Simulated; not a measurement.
Isolated molecules relaxed with PBE0-D4/def2-TZVP; ΔE leaves out vibrations. CCSD(T)/CBS is the MP2 limit (def2-TZVPP, def2-QZVPP) plus CCSD(T) − MP2 in def2-TZVPP, frozen cores. This one scheme is used for every species, atoms too. Functionals use def2-TZVPP. HSE06 is defined as in plane-wave codes. Open shells (•) are unrestricted, without spin–orbit coupling. Spin–orbit coupling would lower the free atoms: a little for C, F, Si. Each species was taken in one conformer, which may not be the lowest.

`C[SiH2][SiH](F)F` → C• + 2 F• + 6 H• + 2 Si•  (atomization)

```tsv
level	ΔE (kJ/mol)	difference from CCSD(T)/CBS
PBE-D4	4007.6	-4.6
revPBE-D4	3923.0	-89.2
BLYP-D4	3964.6	-47.6
r2SCANh-D4	3979.6	-32.6
r2SCAN0-D4	3948.7	-63.5
HSE06-D4	3962.3	-49.9
B2PLYP	3951.5	-60.7
r2SCAN	3996.0	-16.2
r2SCANh	3973.7	-38.5
r2SCAN0	3942.2	-70.0
HSE06	3944.6	-67.6
CCSD/def2-SVP	3697.6	-314.6
HF/def2-TZVPP	3051.9	-960.3
CCSD/def2-TZVPP	3863.1	-149.1
HF/def2-QZVPP	3062.4	-949.8
MP2/CBS(def2)	4065.3	53.1
CCSD(T)/CBS	4012.2	0
```

Question: What do rigid-rotor, harmonic-oscillator terms from PBE0-D4/def2-TZVP frequencies (298.15 K, 1 bar) make of the CCSD(T)/CBS value? (Estimate.)

Answer: The calculation gave: ΔZPE = -180.6 kJ/mol, ΔH = +3876.4 kJ/mol, ΔS = 1133 J/(mol·K), ΔG = +3538.6 kJ/mol. Open shells count their whole term as degenerate. Modes under 50 cm⁻¹ make the entropy rough.

Largest T1 diagnostic among the species: 0.012.

The D4 term adds +35.6 kJ/mol with B3LYP and +18.8 kJ/mol with PBE0; it sums over pairs of atoms, weighted by their polarisabilities, and B3LYP, whose exchange is more repulsive, gets the larger term. At CCSD(T), def2-SVP lies −287.2 kJ/mol from the extrapolated value and def2-TZVPP −106.0 kJ/mol: correlation converges slowly with the basis, and small sets miss more of it in the bonded molecule than in its fragments.

B3LYP here is the variant with VWN-RPA as its local correlation; programs differ in this.

For atomizations the MP2-based limit and the directly extrapolated one differ by several kJ/mol either way, and by 10 to 25 for some Ge, Se and Sn compounds, so smaller differences from it don't rank the levels.

Wall times of runs on species here (11 atoms): BLYP-D4/def2-TZVPP single point, 0.85 s; PBE-D4/def2-TZVPP single point, 1.2 s; r2SCANh-D4/def2-TZVPP single point, 2 s; CCSD(T)/def2-SVP single point, 2.1 s; PBE0-D4/def2-TZVP relaxation, 9.5 s; PBE0-D4/def2-TZVP vibrational analysis, 64 s. They ran on 4 threads of AMD EPYC 9R45. The hosts were shared, so the times are rough. The program was a development build.
